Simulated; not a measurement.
Consider the formal loss of a carbene: `CO[Si](C)(N)F` → `[CH2]` (triplet) + `CO[SiH](N)F`.

Calculated with an electronic-structure code (gas phase, PBE0-D4/def2-TZVP geometries, no zero-point term in ΔE). CCSD(T)/CBS adds triple-zeta CCSD(T) − MP2 to the extrapolated MP2 energy (def2 sets, frozen cores). This one scheme is used for every species. Functionals use def2-TZVPP. B3LYP here is the variant with VWN-RPA as its local correlation; programs differ in this. Triplets are unrestricted, without spin–orbit coupling. One conformer a species, not always the lowest.

`CO[Si](C)(N)F`:

Cartesian coordinates in Å:
```
C 0.980 1.894 -0.671
O 0.037 0.854 -0.811
Si -0.358 -0.213 0.354
C -1.589 -1.357 -0.408
N 1.040 -0.901 1.041
F -1.048 0.531 1.595
H 1.830 1.585 -0.054
H 1.344 2.165 -1.664
H 0.518 2.775 -0.216
H -2.433 -0.799 -0.821
H -1.970 -2.063 0.333
H -1.134 -1.928 -1.220
H 1.095 -1.085 2.028
H 1.690 -1.457 0.513
```

`[CH2]` (triplet):

```xyz
3

C     0.013    0.257    0.100
H    -0.193    0.234   -0.959
H     0.180   -0.491    0.859
```

`CO[SiH](N)F`:

Cartesian coordinates in Å:
```
C 0.648 -1.769 -0.313
O -0.244 -0.679 -0.396
Si 0.094 0.839 0.078
N -1.380 1.651 0.175
F 0.889 0.724 1.466
H 1.083 -1.857 0.687
H 1.459 -1.672 -1.043
H 0.091 -2.680 -0.535
H 1.013 1.574 -0.816
H -1.439 2.655 0.169
H -2.214 1.213 0.527
```

| level | ΔE (kcal/mol) | difference from CCSD(T)/CBS |
| --- | --- | --- |
| PBE-D4 | 118.3 | 1.7 |
| PBE0-D4 | 116.5 | -0.1 |
| PBE | 116.4 | -0.2 |
| PBE0 | 114.8 | -1.8 |
| B3LYP | 111.9 | -4.7 |
| SCS-MP2/def2-TZVPP | 116.3 | -0.3 |
| CCSD(T)/def2-TZVPP | 113.8 | -2.8 |
| SCS-MP2/def2-QZVPP | 118.2 | 1.6 |
| HF/CBS(def2) | 79.9 | -36.7 |
| MP2/CBS(def2) | 119.7 | 3.1 |
| CCSD(T)/CBS | 116.6 | 0 |

Largest T1 diagnostic among the species: 0.011.

The D4 term adds +3.1 kcal/mol with B3LYP and +1.7 kcal/mol with PBE0; it sums over pairs of atoms, weighted by their polarisabilities, and B3LYP, whose exchange is more repulsive, gets the larger term. From PBE to PBE0 (25 % exact exchange), in def2-TZVPP and without D4, ΔE moves by −1.6 kcal/mol.

CCSD(T)/CBS has its own doubt, a few kJ/mol and more with outer-core shells, so smaller differences from it don't rank the levels.

Wall times of runs on species here (3 to 14 atoms): PBE0-D4/def2-TZVPP single point (3 runs), 0.5 to 1.9 s each on 2 to 4 threads, plus one NVIDIA H100 GPU for one of the runs; CCSD(T)/def2-QZVPP single point, 5.5 s on 2 threads; MP2/def2-QZVPP single point (2 runs), 5.5 to 16 s each on 2 to 4 threads, plus one NVIDIA H100 GPU for one of the runs; PBE0-D4/def2-TZVP vibrational analysis (2 runs), 1.9 to 87 s each on 2 to 4 threads. The processor was AMD EPYC 7R13 (where recorded). Some hosts and some GPUs were shared, and the program was a development build.
